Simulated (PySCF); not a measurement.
In(Me)(OH)2(PH3) (CH₈InO₂P), SMILES P.[CH3][In]([OH])[OH] (of its parts, which are bonded in the computed structure), neutral, multiplicity 1.

Geometry: PBE-D3(BJ)/def2-SVP. The def2 effective core potentials stand for the cores of In; spin–orbit coupling is left out. The values are those of a single conformer.

Computed with PBE-D3(BJ)/def2-SVP in PySCF.

Frequencies are harmonic and unscaled.

Computed harmonic wavenumbers and intensities:
```json
[
 {"mode": "1", "ν (cm⁻¹)": "43", "IR (km/mol)": "0.0", "moving atoms (share of kinetic energy)": "H 96 %"},
 {"mode": "2", "ν (cm⁻¹)": "56", "IR (km/mol)": "1.0", "moving atoms (share of kinetic energy)": "O 30 %, H 22 %, C 22 %, P 20 %"},
 {"mode": "3", "ν (cm⁻¹)": "86", "IR (km/mol)": "1.9", "moving atoms (share of kinetic energy)": "O 48 %, C 15 %, P 15 %, H 15 %"},
 {"mode": "4", "ν (cm⁻¹)": "96", "IR (km/mol)": "2.3", "moving atoms (share of kinetic energy)": "C 33 %, H 27 %, O 25 %, In 13 %"},
 {"mode": "5", "ν (cm⁻¹)": "124", "IR (km/mol)": "2.0", "moving atoms (share of kinetic energy)": "P 49 %, O 21 %, H 16 %, In 13 %"},
 {"mode": "6", "ν (cm⁻¹)": "126", "IR (km/mol)": "33.3", "moving atoms (share of kinetic energy)": "O 41 %, In 24 %, H 21 %, P 9 %"},
 {"mode": "7", "ν (cm⁻¹)": "140", "IR (km/mol)": "38.2", "moving atoms (share of kinetic energy)": "O 60 %, P 16 %, H 12 %"},
 {"mode": "8", "ν (cm⁻¹)": "169", "IR (km/mol)": "7.9", "moving atoms (share of kinetic energy)": "H 75 %, O 20 %"},
 {"mode": "9", "ν (cm⁻¹)": "215", "IR (km/mol)": "63.5", "moving atoms (share of kinetic energy)": "H 94 %"},
 {"mode": "10", "ν (cm⁻¹)": "276", "IR (km/mol)": "6.2", "moving atoms (share of kinetic energy)": "H 88 %, P 10 %"},
 {"mode": "11", "ν (cm⁻¹)": "309", "IR (km/mol)": "11.3", "moving atoms (share of kinetic energy)": "H 89 %"},
 {"mode": "12", "ν (cm⁻¹)": "339", "IR (km/mol)": "42.6", "moving atoms (share of kinetic energy)": "H 92 %"},
 {"mode": "13", "ν (cm⁻¹)": "478", "IR (km/mol)": "6.3", "moving atoms (share of kinetic energy)": "C 66 %, H 16 %, O 14 %"},
 {"mode": "14", "ν (cm⁻¹)": "545", "IR (km/mol)": "58.2", "moving atoms (share of kinetic energy)": "O 81 %, In 14 %"},
 {"mode": "15", "ν (cm⁻¹)": "557", "IR (km/mol)": "61.4", "moving atoms (share of kinetic energy)": "O 78 %, In 15 %"},
 {"mode": "16", "ν (cm⁻¹)": "692", "IR (km/mol)": "46.4", "moving atoms (share of kinetic energy)": "H 84 %, C 15 %"},
 {"mode": "17", "ν (cm⁻¹)": "695", "IR (km/mol)": "33.3", "moving atoms (share of kinetic energy)": "H 86 %, C 13 %"},
 {"mode": "18", "ν (cm⁻¹)": "777", "IR (km/mol)": "54.8", "moving atoms (share of kinetic energy)": "H 92 %"},
 {"mode": "19", "ν (cm⁻¹)": "796", "IR (km/mol)": "83.9", "moving atoms (share of kinetic energy)": "H 92 %"},
 {"mode": "20", "ν (cm⁻¹)": "955", "IR (km/mol)": "82.8", "moving atoms (share of kinetic energy)": "H 92 %"},
 {"mode": "21", "ν (cm⁻¹)": "1056", "IR (km/mol)": "18.3", "moving atoms (share of kinetic energy)": "H 98 %"},
 {"mode": "22", "ν (cm⁻¹)": "1074", "IR (km/mol)": "8.7", "moving atoms (share of kinetic energy)": "H 98 %"},
 {"mode": "23", "ν (cm⁻¹)": "1126", "IR (km/mol)": "0.3", "moving atoms (share of kinetic energy)": "H 83 %, C 17 %"},
 {"mode": "24", "ν (cm⁻¹)": "1381", "IR (km/mol)": "1.3", "moving atoms (share of kinetic energy)": "H 95 %"},
 {"mode": "25", "ν (cm⁻¹)": "1385", "IR (km/mol)": "1.9", "moving atoms (share of kinetic energy)": "H 95 %"},
 {"mode": "26", "ν (cm⁻¹)": "2301", "IR (km/mol)": "151.5", "moving atoms (share of kinetic energy)": "H 97 %"},
 {"mode": "27", "ν (cm⁻¹)": "2396", "IR (km/mol)": "14.2", "moving atoms (share of kinetic energy)": "H 97 %"},
 {"mode": "28", "ν (cm⁻¹)": "2415", "IR (km/mol)": "16.9", "moving atoms (share of kinetic energy)": "H 97 %"},
 {"mode": "29", "ν (cm⁻¹)": "2993", "IR (km/mol)": "5.1", "moving atoms (share of kinetic energy)": "H 98 %"},
 {"mode": "30", "ν (cm⁻¹)": "3111", "IR (km/mol)": "1.7", "moving atoms (share of kinetic energy)": "H 90 %, C 10 %"},
 {"mode": "31", "ν (cm⁻¹)": "3115", "IR (km/mol)": "2.0", "moving atoms (share of kinetic energy)": "H 90 %, C 10 %"},
 {"mode": "32", "ν (cm⁻¹)": "3700", "IR (km/mol)": "27.2", "moving atoms (share of kinetic energy)": "H 94 %"},
 {"mode": "33", "ν (cm⁻¹)": "3716", "IR (km/mol)": "24.3", "moving atoms (share of kinetic energy)": "H 94 %"}
]
```
